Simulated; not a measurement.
Results of a calculation; reference values are marked as such.
Effect of the nuclear size on neutral radon, [Rn]. Level of theory: Dirac Kohn-Sham, relativistic LDA (MacDonald-Vosko exchange, VWN5 correlation), spin-unpolarised, spherical densities, finite nucleus; Fermi nuclear charge, rms radius 5.6915 fm (a radial shooting solver on a logarithmic mesh with Libxc functionals). The rms radius is varied about that value; shifts are against it.

rms radius (fm),total energy shift (eV),density at nucleus (e/bohr^3),1s1/2 shift (meV),2s1/2 shift (meV),5p1/2 shift (meV),6s1/2 shift (meV),6p1/2 shift (meV),6p3/2 shift (meV),7s1/2 (empty) shift (meV)
5.037,-43.0,3.923e+06,-16800,-2660,-0.165,-5.54,0.133,0.374,-0.433
5.1565,-35.3,3.879e+06,-13800,-2190,-0.136,-4.56,0.109,0.307,-0.356
5.6915,0,3.698e+06,0.000,0.000,0.000,0.000,0.000,0.000,0.000
6.0216,22.7,3.598e+06,8890,1410,0.091,2.93,-0.070,-0.197,0.228
6.8924,85.7,3.37e+06,33600,5300,0.357,11.0,-0.262,-0.745,0.862

Slopes of the eigenvalues against <r^2> in GHz/fm^2, as finite differences over the two radii next to the reference (eigenvalue slopes, not the field-shift constants of lines): 1s1/2 569000, 2s1/2 89900, 5p1/2 5.68, 6s1/2 187, 6p1/2 -4.47, 6p3/2 -12.6, 7s1/2 (empty) 14.6.

Timing: 5 timed runs behind this took 0.14 to 0.16 s of wall time each (median 0.15 s), on one thread (processor not recorded).
